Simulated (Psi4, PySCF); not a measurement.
Psi4 was given this input:
```
memory 2 GB

molecule mol {
1 1
  P     0.002989   -0.000868    0.113616
  H    -0.022211    1.044629   -0.844191
  H    -0.022621   -1.031604   -0.860048
}

set basis sto-3g
set reference rks
set scf_type pk
set puream true
set d_convergence 1e-8
set dft_radial_points 99
set dft_spherical_points 590

energy('blyp')
print_variables()
```

Problem. Give the equivalent PySCF input.

Solution. Several could match; the one computed here: 
```python
from pyscf import gto, scf, dft

mol = gto.M(
    atom='''
P     0.00298876   -0.00086836    0.11361593
H    -0.02221062    1.04462925   -0.84419066
H    -0.02262082   -1.03160389   -0.86004835
''',
    basis='sto-3g',
    charge=1,
    verbose=4,
)

mf = dft.RKS(mol)
mf.xc = 'blyp'
mf.grids.atom_grid = (99, 590)
mf.grids.prune = None
mf.kernel()
```

Both were run: Psi4 gave -338.301814 Eh and PySCF -338.301814 Eh, 0.000 mEh apart.
